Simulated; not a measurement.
Problem. Name a neutral molecule of B, C, F and H with HOMO energy (B3LYP/def2-TZVPP) between -8.45 and -8.15 eV and HOMO energy (ωB97M-V/def2-TZVPP) between -11.05 and -10.75 eV (PBE0-D4/def2-TZVP geometry).

Solution. `FC1=CB1` (-8.40 eV, -10.93 eV); `CBCF` (-8.44 eV, -11.02 eV); `BC(F)BC` (-8.31 eV, -10.86 eV); `BC(F)CC` (-8.37 eV, -10.93 eV); `BC(C)(C)F` (-8.22 eV, -10.76 eV); `CC(F)BF` (-8.42 eV, -10.96 eV). Other molecules can fit too; these were computed, each in one conformer that needn't be the lowest.

B3LYP here is the variant with VWN-RPA as its local correlation; programs differ in this.

Wall-clock times of runs on species here: PBE0-D4/def2-TZVP vibrational analysis (3 runs), 20 s to 2.8 min each. They ran on 2 to 4 threads of various AMD EPYC, Arm Neoverse and Intel Xeon processors. Shared hosts; development build.
